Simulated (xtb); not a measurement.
Input for xtb:
```
$ xtb mol.xyz --gfn 2 --uhf 2 --alpb ch2cl2 --json

# file mol.xyz
8

C     -1.04170000    -0.20300000     0.03620000
Si     0.82190000     0.16020000    -0.02860000
Cl     1.70540000    -1.00140000    -1.42920000
Cl     1.13270000     2.10330000    -0.49670000
Cl     1.66510000    -0.22430000     1.76940000
H     -1.23160000    -1.24300000     0.28650000
H     -1.53670000     0.41110000     0.78330000
H     -1.51520000    -0.00290000    -0.92090000
```

### Question
The input sets two unpaired electrons: an excited triplet of methyltrichlorosilane, whose ground state is a singlet, at a fixed, unrelaxed geometry. Thermal smearing spreads one electron evenly over two near-degenerate orbitals. Estimate the total energy that GFN2-xTB with ALPB(ch2cl2) (xtb 6.7.1) returns for this input.

### Answer
-18.917908 Ha

### Question
What is the computed dipole moment (GFN2-xTB with ALPB(ch2cl2))?

### Answer
2.48 D

### Question
What is the computed partial charges in atom order (GFN2-xTB with ALPB(ch2cl2))?

### Answer
C1 -0.13, Si2 0.38, Cl3 -0.17, Cl4 -0.17, Cl5 -0.17, H6 0.09, H7 0.09, H8 0.09
